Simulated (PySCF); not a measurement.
Order these species by their calculated properties.

Species are written as SMILES; each is one conformer at its optimised geometry, gas phase (atoms past krypton carry core potentials, spin–orbit coupling is left out). Electronic properties by PySCF.

The conformers computed, where there is a choice (atom-mapped SMILES and torsion angles):
- `[CH3:1][CH2:2][GeH2:3][CH2:4][SiH3:5]`: C1–C2–Ge3–C4 -56°, C2–Ge3–C4–Si5 -58°
- `[CH3:1][P+:2]1([n:3]2[cH:4][cH:5][cH:6][cH:7]2)[CH:8]=[CH:9]1`: C1–P2–N3–C4 7°
- `[CH:1]#[C:2][CH2:3][B:4]([Cl:5])[Cl:6]`: C2–C3–B4–Cl5 -82°
- `[SeH:1][SiH2:2][CH:3]1[CH2:4][CH2:5][CH2:6]1`: Se1–Si2–C3–C4 172°, H–Se1–Si2–C3 -65°
- `[CH3:1][CH:2]([CH3:3])[SiH2:4][GeH3:5]`: C1–C2–Si4–Ge5 -63°
- `[CH3:1][GeH2:2][C@H:3]([CH3:4])[SiH3:5]`: C1–Ge2–C3–C4 62°
- `[CH2:1]=[CH:2][S:3](=[O:4])(=[O:5])[C:6]([F:7])([F:8])[F:9]`: C1–C2–S3–O4 143°, C2–S3–C6–F7 68°
- `[NH2:1][c:2]1[cH:3][cH:4][cH:5][n:6][cH:7]1`: H–N1–C2–C3 -162°, H–N1–C2–C3 -22°

Question: Rank by HOMO energy, highest first (CAM-B3LYP/def2-SVPD at PBE0-D3(BJ)/def2-SVP geometries).
A. `C[P+]1(N2C=CC=C2)C=C1`
B. `C1(C(=C1Cl)Cl)B`
C. `[SeH][SiH2]C1CCC1`
D. `C(CB(Cl)Cl)#C`
E. `[CH3][Sn]([SiH3])([SiH3])[SiH3]`
F. `CC(C)[SiH2][GeH3]`
G. `C[CH2][GeH2][CH2][SiH3]`

Answer: C (-8.11 eV), B (-8.48 eV), E (-8.60 eV), F (-9.05 eV), D (-9.26 eV), G (-9.46 eV), A (-11.81 eV).

Question: Rank by lowest triplet excitation (Tamm–Dancoff), highest first (TDA CAM-B3LYP/def2-SVPD at PBE0-D3(BJ)/def2-SVP geometries).
A. `[Sn]([SiH3])([SiH3])([SiH3])[CH3]`
B. `C[CH2][GeH2][CH2][SiH3]`
C. `[SeH][SiH2]C1CCC1`
D. `[CH3][GeH2][C@H](C)[SiH3]`
E. `C=CS(=O)(=O)C(F)(F)F`
F. `CC(C)[SiH2][GeH3]`
G. `C[N](C)[AlH2]`
H. `c1cn([P+]2(C=C2)C)cc1`

Answer: B (7.38 eV), D (7.15 eV), F (6.41 eV), A (5.49 eV), C (4.89 eV), E (4.28 eV), G (4.17 eV), H (3.68 eV).

Question: By how much do the two ends of that ranking differ?

Answer: By 3.70 eV, between `C[CH2][GeH2][CH2][SiH3]` and `C[P+]1(n2cccc2)C=C1`.

Question: Rank by vertical ionisation energy, highest first (ΔSCF CAM-B3LYP/def2-SVPD at PBE0-D3(BJ)/def2-SVP geometries).
A. `c1cn(cc1)[P+]1(C=C1)C`
B. `BC1C(Cl)=C1Cl`
C. `C=CS(=O)(=O)C(F)(F)F`
D. `Nc1cccnc1`

Answer: A (12.48 eV), C (11.46 eV), B (9.26 eV), D (8.24 eV).

Question: Give the two extremes of that set in kJ/mol.

Answer: `Nc1cccnc1`: 795 kJ/mol; `C[P+]1(n2cccc2)C=C1`: 1204 kJ/mol.

Question: Rank by HOMO–LUMO gap, highest first (CAM-B3LYP/def2-SVPD at PBE0-D3(BJ)/def2-SVP geometries).
A. `[SeH][SiH2]C1CCC1`
B. `C(S(=O)(=O)C(F)(F)F)=C`
C. `CC(C)[SiH2][GeH3]`
D. `BC1C(Cl)=C1Cl`
E. `[CH3][GeH2][C@H](C)[SiH3]`
F. `C[P+]1(n2cccc2)C=C1`
G. `[CH2]([GeH2][CH2][SiH3])C`
H. `[MgH2]`

Answer: G (10.48 eV), E (10.29 eV), C (9.95 eV), B (9.67 eV), A (8.80 eV), H (8.54 eV), D (7.69 eV), F (7.03 eV).

Question: Rank by dipole moment, lowest first (CAM-B3LYP/def2-SVPD at PBE0-D3(BJ)/def2-SVP geometries).
A. `C=CS(=O)(=O)C(F)(F)F`
B. `BC1C(Cl)=C1Cl`
C. `NC1=CC=CN=C1`
D. `C#CCB(Cl)Cl`
E. `[CH3][Sn]([SiH3])([SiH3])[SiH3]`
F. `[SeH][SiH2]C1CCC1`

Answer: B (0.52 D), E (0.74 D), D (1.07 D), F (1.91 D), C (3.35 D), A (4.46 D).

Question: Rank by smallest rotational constant, lowest first (PBE0-D3(BJ)/def2-SVP).
A. `[CH3][GeH2][C@H](C)[SiH3]`
B. `CC1=NC=CC=N1`
C. `[SeH][SiH2]C1CCC1`
D. `[CH3][Sn]([SiH3])([SiH3])[SiH3]`

Answer: C (0.711 GHz), D (0.871 GHz), A (1.337 GHz), B (1.905 GHz).

Wall-clock times: PBE0-D3(BJ)/def2-SVP geometry optimisation (4 runs, 13 to 17 atoms), 13 s to 4.3 min each; TDDFT CAM-B3LYP/def2-SVPD (12 runs, 3 to 18 atoms), 2.7 s to 5.5 min each. They ran on one thread of various AMD EPYC and Arm Neoverse processors (where recorded). The times give a sense of scale, and aren't a controlled comparison. Some hosts were shared with other jobs.
